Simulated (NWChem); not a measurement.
```
              SMILES  formula  geometry optimised at
-  -----------------  -------  ---------------------
A  [OH][Bi]([OH])[F]  BiH2O2F          PBE0/def2-SVP
B      [Cl][InH][Br]  InHBrCl          PBE0/def2-SVP
C             N[TeH]    NH3Te          PBE0/def2-SVP
D  [F][Zr]([F])=[NH]   ZrNHF2          PBE0/def2-SVP
```

Problem. Rank by dipole moment, lowest first, as NWChem gives it at LRC-wPBEh/def2-SVP; def2 core potentials past Kr. Flexible species stand in one conformer each, which need not be the lowest.

Solution. C (1.56 D), A (1.97 D), B (2.49 D), D (3.21 D)
